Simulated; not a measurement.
# Nudged elastic band run: Cl2FGaH2

Input:

```yaml
crystal:
  periodic: [false, false, false]
  atoms:
    - { symbol: Ga, position_ang: [0.008567, 0.165023, 0.076481] }
    - { symbol: H, position_ang: [0.009072, 0.705178, 1.549644] }
    - { symbol: Cl, position_ang: [1.836728, 0.099778, -1.081866] }
    - { symbol: Cl, position_ang: [-1.832502, 0.032593, -1.055677] }
    - { symbol: F, position_ang: [0.054009, -1.98237, 0.826792] }
    - { symbol: H, position_ang: [0.052525, -1.932104, 1.766926] }
basis:
  gaussian: { orbitals: def2-SVP }
hamiltonian:
  xc: pbe
neb:
  order_check: false
  images: 7
  f_tol: 0.03
  max_iterations: 60
  optimiser: fire
  climbing: true
  final_atoms:
    - { symbol: Ga, position_ang: [0.02065159, -0.66398221, -0.3824683] }
    - { symbol: H, position_ang: [0.01637283, 0.1764153, 1.95608489] }
    - { symbol: Cl, position_ang: [1.87258541, 0.26755625, -0.90092678] }
    - { symbol: Cl, position_ang: [-1.87073605, 0.2002386, -0.87437952] }
    - { symbol: F, position_ang: [0.05505073, -2.29713442, 0.27431737] }
    - { symbol: H, position_ang: [0.03447449, -0.59499552, 2.00967233] }
  initial_path:
    images:
      - { positions_ang: [[0.008567, 0.165023, 0.076481], [0.009072, 0.705178, 1.549644], [1.836728, 0.099778, -1.081866], [-1.832502, 0.032593, -1.055677], [0.054009, -1.98237, 0.826792], [0.052525, -1.932104, 1.766926]] }
      - { positions_ang: [[0.0059187, 0.1244713, 0.05838705], [0.0074111, 0.5255916, 1.64324137], [1.86133699, 0.07909788, -1.09147768], [-1.86047983, 0.0262504, -1.06960606], [0.0624584, -1.96133994, 0.77476739], [0.05175365, -1.70597324, 1.76698792]] }
      - { positions_ang: [[0.0032704, 0.0839196, 0.0402931], [0.0057502, 0.34600521, 1.73683875], [1.88594597, 0.05841776, -1.10108935], [-1.88845767, 0.0199078, -1.08353513], [0.07090779, -1.94030988, 0.72274279], [0.05098231, -1.47984248, 1.76704985]] }
      - { positions_ang: [[0.00062211, 0.04336789, 0.02219915], [0.0040893, 0.16641881, 1.83043612], [1.91055496, 0.03773764, -1.11070103], [-1.9164355, 0.0135652, -1.09746419], [0.07935719, -1.91927982, 0.67071818], [0.05021096, -1.25371173, 1.76711177]] }
      - { positions_ang: [[-0.00202619, 0.00281619, 0.0041052], [0.00242839, -0.01316758, 1.92403349], [1.93516394, 0.01705752, -1.12031271], [-1.94441334, 0.0072226, -1.11139325], [0.08780658, -1.89824975, 0.61869358], [0.04943961, -1.02758097, 1.76717369]] }
      - { positions_ang: [[0.00364325, -0.16388341, -0.09253818], [0.0059145, 0.03422814, 1.93204634], [1.91951931, 0.0796822, -1.06546622], [-1.92599402, 0.0554766, -1.05213982], [0.07961762, -1.99797092, 0.53259952], [0.04569833, -0.91943461, 1.82779835]] }
      - { positions_ang: [[0.0093127, -0.33058301, -0.18918155], [0.00940061, 0.08162386, 1.94005919], [1.90387468, 0.14230689, -1.01061974], [-1.9075747, 0.1037306, -0.99288639], [0.07142866, -2.09769209, 0.44650547], [0.04195705, -0.81128824, 1.88842301]] }
      - { positions_ang: [[0.01498214, -0.49728261, -0.28582492], [0.01288672, 0.12901958, 1.94807204], [1.88823004, 0.20493157, -0.95577326], [-1.88915537, 0.1519846, -0.93363295], [0.06323969, -2.19741326, 0.36041142], [0.03821577, -0.70314188, 1.94904767]] }
      - { positions_ang: [[0.02065159, -0.66398221, -0.3824683], [0.01637283, 0.1764153, 1.95608489], [1.87258541, 0.26755625, -0.90092678], [-1.87073605, 0.2002386, -0.87437952], [0.05505073, -2.29713442, 0.27431737], [0.03447449, -0.59499552, 2.00967233]] }
```

Run as:

```bash
$ dft run input.yaml --threads 2 --pin off --max-ram 3072MiB --backend cpu --events-out ev --progress --plain --runs-dir out
```

Output, in part (warnings, iteration lines, the closing report on the highest movable image, with atoms numbered from 0):

```
NEB end point (image 0): max|allowed force component| = 2.637e-2 eV/Å (the criterion of neb.relax_end_points is 1.000e-2)
NEB end point (image 8): max|allowed force component| = 2.476e-2 eV/Å (the criterion of neb.relax_end_points is 1.000e-2)
NEB iter   1: max|band force component| = 4.050e0 eV/Å  barrier→ = 1.2340 eV  barrier← = 1.5170 eV  Δτ_max = 0.0584 Å  (232 SCF iters)
NEB iter   2: max|band force component| = 2.650e0 eV/Å  barrier→ = 1.0269 eV  barrier← = 1.3099 eV  Δτ_max = 0.0385 Å  (194 SCF iters)
NEB iter   3: max|band force component| = 1.912e0 eV/Å  barrier→ = 0.9170 eV  barrier← = 1.2000 eV  Δτ_max = 0.0673 Å  (195 SCF iters)
NEB iter   4: max|band force component| = 2.504e0 eV/Å  barrier→ = 0.7761 eV  barrier← = 1.0591 eV  Δτ_max = 0.0105 Å  (194 SCF iters)
NEB iter   5: max|band force component| = 1.390e0 eV/Å  barrier→ = 0.7672 eV  barrier← = 1.0503 eV  Δτ_max = 0.0165 Å  (184 SCF iters)
NEB iter   6: max|band force component| = 7.673e-1 eV/Å  barrier→ = 0.7501 eV  barrier← = 1.0331 eV  Δτ_max = 0.0155 Å  (196 SCF iters)
NEB iter   7: max|band force component| = 1.173e0 eV/Å  barrier→ = 0.7259 eV  barrier← = 1.0089 eV  Δτ_max = 0.0043 Å  (195 SCF iters)
NEB iter   8: max|band force component| = 9.102e-1 eV/Å  barrier→ = 0.7195 eV  barrier← = 1.0025 eV  Δτ_max = 0.0076 Å  (151 SCF iters)
NEB iter   9: max|band force component| = 6.311e-1 eV/Å  barrier→ = 0.7071 eV  barrier← = 0.9901 eV  Δτ_max = 0.0086 Å  (175 SCF iters)
NEB iter  10: max|band force component| = 5.762e-1 eV/Å  barrier→ = 0.6896 eV  barrier← = 0.9726 eV  Δτ_max = 0.0025 Å  (186 SCF iters)
NEB iter  11: max|band force component| = 5.621e-1 eV/Å  barrier→ = 0.6846 eV  barrier← = 0.9676 eV  Δτ_max = 0.0050 Å  (142 SCF iters)
NEB iter  12: max|band force component| = 5.347e-1 eV/Å  barrier→ = 0.6749 eV  barrier← = 0.9579 eV  Δτ_max = 0.0074 Å  (176 SCF iters)
NEB iter  13: max|band force component| = 5.329e-1 eV/Å  barrier→ = 0.6612 eV  barrier← = 0.9442 eV  CI = image 4  Δτ_max = 0.0098 Å  (185 SCF iters)
NEB iter  14: max|band force component| = 4.757e-1 eV/Å  barrier→ = 0.6444 eV  barrier← = 0.9274 eV  CI = image 4  Δτ_max = 0.0119 Å  (190 SCF iters)
NEB iter  15: max|band force component| = 4.383e-1 eV/Å  barrier→ = 0.6257 eV  barrier← = 0.9087 eV  CI = image 4  Δτ_max = 0.0137 Å  (194 SCF iters)
NEB iter  16: max|band force component| = 4.153e-1 eV/Å  barrier→ = 0.6059 eV  barrier← = 0.8889 eV  CI = image 4  Δτ_max = 0.0170 Å  (193 SCF iters)
NEB iter  17: max|band force component| = 3.866e-1 eV/Å  barrier→ = 0.5839 eV  barrier← = 0.8670 eV  CI = image 4  Δτ_max = 0.0206 Å  (198 SCF iters)
NEB iter  18: max|band force component| = 3.611e-1 eV/Å  barrier→ = 0.5608 eV  barrier← = 0.8438 eV  CI = image 4  Δτ_max = 0.0240 Å  (196 SCF iters)
NEB iter  19: max|band force component| = 4.014e-1 eV/Å  barrier→ = 0.5381 eV  barrier← = 0.8211 eV  CI = image 4  Δτ_max = 0.0269 Å  (191 SCF iters)
NEB iter  20: max|band force component| = 4.246e-1 eV/Å  barrier→ = 0.5176 eV  barrier← = 0.8007 eV  CI = image 4  Δτ_max = 0.0307 Å  (192 SCF iters)
NEB iter  21: max|band force component| = 4.144e-1 eV/Å  barrier→ = 0.5014 eV  barrier← = 0.7844 eV  CI = image 4  Δτ_max = 0.0360 Å  (192 SCF iters)
NEB iter  22: max|band force component| = 3.500e-1 eV/Å  barrier→ = 0.4917 eV  barrier← = 0.7747 eV  CI = image 4  Δτ_max = 0.0451 Å  (193 SCF iters)
NEB iter  23: max|band force component| = 3.872e-1 eV/Å  barrier→ = 0.4904 eV  barrier← = 0.7734 eV  CI = image 4  Δτ_max = 0.0056 Å  (189 SCF iters)
NEB iter  24: max|band force component| = 3.761e-1 eV/Å  barrier→ = 0.4895 eV  barrier← = 0.7725 eV  CI = image 4  Δτ_max = 0.0110 Å  (158 SCF iters)
NEB iter  25: max|band force component| = 3.516e-1 eV/Å  barrier→ = 0.4883 eV  barrier← = 0.7713 eV  CI = image 4  Δτ_max = 0.0161 Å  (182 SCF iters)
NEB iter  26: max|band force component| = 3.094e-1 eV/Å  barrier→ = 0.4874 eV  barrier← = 0.7705 eV  CI = image 4  Δτ_max = 0.0208 Å  (184 SCF iters)
NEB iter  27: max|band force component| = 2.444e-1 eV/Å  barrier→ = 0.4872 eV  barrier← = 0.7702 eV  CI = image 4  Δτ_max = 0.0034 Å  (191 SCF iters)
NEB iter  28: max|band force component| = 2.281e-1 eV/Å  barrier→ = 0.4870 eV  barrier← = 0.7700 eV  CI = image 4  Δτ_max = 0.0066 Å  (136 SCF iters)
NEB iter  29: max|band force component| = 1.989e-1 eV/Å  barrier→ = 0.4867 eV  barrier← = 0.7697 eV  CI = image 4  Δτ_max = 0.0094 Å  (145 SCF iters)
NEB iter  30: max|band force component| = 1.612e-1 eV/Å  barrier→ = 0.4866 eV  barrier← = 0.7696 eV  CI = image 4  Δτ_max = 0.0116 Å  (154 SCF iters)
NEB iter  31: max|band force component| = 1.198e-1 eV/Å  barrier→ = 0.4864 eV  barrier← = 0.7694 eV  CI = image 4  Δτ_max = 0.0128 Å  (159 SCF iters)
NEB iter  32: max|band force component| = 1.011e-1 eV/Å  barrier→ = 0.4863 eV  barrier← = 0.7693 eV  CI = image 4  Δτ_max = 0.0129 Å  (154 SCF iters)
NEB iter  33: max|band force component| = 1.129e-1 eV/Å  barrier→ = 0.4861 eV  barrier← = 0.7691 eV  CI = image 4  Δτ_max = 0.0015 Å  (168 SCF iters)
NEB iter  34: max|band force component| = 1.096e-1 eV/Å  barrier→ = 0.4860 eV  barrier← = 0.7690 eV  CI = image 4  Δτ_max = 0.0015 Å  (131 SCF iters)
NEB iter  35: max|band force component| = 1.065e-1 eV/Å  barrier→ = 0.4860 eV  barrier← = 0.7690 eV  CI = image 4  Δτ_max = 0.0030 Å  (130 SCF iters)
NEB iter  36: max|band force component| = 1.007e-1 eV/Å  barrier→ = 0.4860 eV  barrier← = 0.7690 eV  CI = image 4  Δτ_max = 0.0043 Å  (128 SCF iters)
NEB iter  37: max|band force component| = 9.238e-2 eV/Å  barrier→ = 0.4860 eV  barrier← = 0.7690 eV  CI = image 4  Δτ_max = 0.0056 Å  (133 SCF iters)
NEB iter  38: max|band force component| = 8.211e-2 eV/Å  barrier→ = 0.4859 eV  barrier← = 0.7690 eV  CI = image 4  Δτ_max = 0.0067 Å  (135 SCF iters)
NEB iter  39: max|band force component| = 7.045e-2 eV/Å  barrier→ = 0.4859 eV  barrier← = 0.7689 eV  CI = image 4  Δτ_max = 0.0076 Å  (138 SCF iters)
NEB iter  40: max|band force component| = 5.798e-2 eV/Å  barrier→ = 0.4859 eV  barrier← = 0.7689 eV  CI = image 4  Δτ_max = 0.0092 Å  (137 SCF iters)
NEB iter  41: max|band force component| = 4.386e-2 eV/Å  barrier→ = 0.4859 eV  barrier← = 0.7689 eV  CI = image 4  Δτ_max = 0.0107 Å  (141 SCF iters)
NEB iter  42: max|band force component| = 2.817e-2 eV/Å  barrier→ = 0.4859 eV  barrier← = 0.7689 eV  CI = image 4  Δτ_max = 0.0000 Å  (328 SCF iters)
Total energy: -80137.68744935 eV, -2945.0056944882 hartree
Atom 0 at     0.014878    -0.257586    -0.075368 Å, force    -0.000004    -0.002120    -0.003656 eV/Å
Atom 1 at     0.019463     0.021775     1.675780 Å, force     0.003946    -0.000484    -0.002455 eV/Å
Atom 2 at     1.887582     0.187383    -1.014174 Å, force    -0.004703     0.000499     0.005800 eV/Å
Atom 3 at    -1.884411     0.132582    -0.984793 Å, force     0.004675    -0.003243     0.004009 eV/Å
Atom 4 at     0.052187    -1.984467     0.870623 Å, force    -0.003636     0.007654     0.001295 eV/Å
Atom 5 at     0.038699    -1.011590     1.610233 Å, force    -0.000278    -0.002306    -0.004992 eV/Å
Dipole moment:     0.000151     0.087685     0.281705 e Å
```

It converged. Another band between the same ends (7 images) ends at a top of the same energy, where a vibrational analysis finds 1 clearly imaginary mode. The orbitals stay closed-shell, which can raise the energy where a bond breaks towards radicals; this wasn't checked here.

Final band (atoms are numbered from 1 in the order of the input):

```
image  path coordinate (Å)  energy (kcal/mol)  Ga1–H2 (Å)  F5–H6 (Å)  Ga1–F5 (Å)
    0                 0.00                0.0        1.57       0.94        2.28
    1                 0.33                0.4        1.58       0.94        2.26
    2                 0.66                1.7        1.59       0.95        2.26
    3                 0.99                5.4        1.64       1.00        2.14
    4                 1.32               11.2        1.77       1.22        1.97
    5                 1.61                5.3        1.93       1.52        1.86
    6                 1.89               -2.3        2.13       1.81        1.79
    7                 2.17               -5.7        2.35       2.11        1.77
    8                 2.44               -6.5        2.48       2.43        1.76
```

Run time: 6.4 min on 2 threads of Arm Neoverse V1 (shared host), peak memory 0.16 GiB.
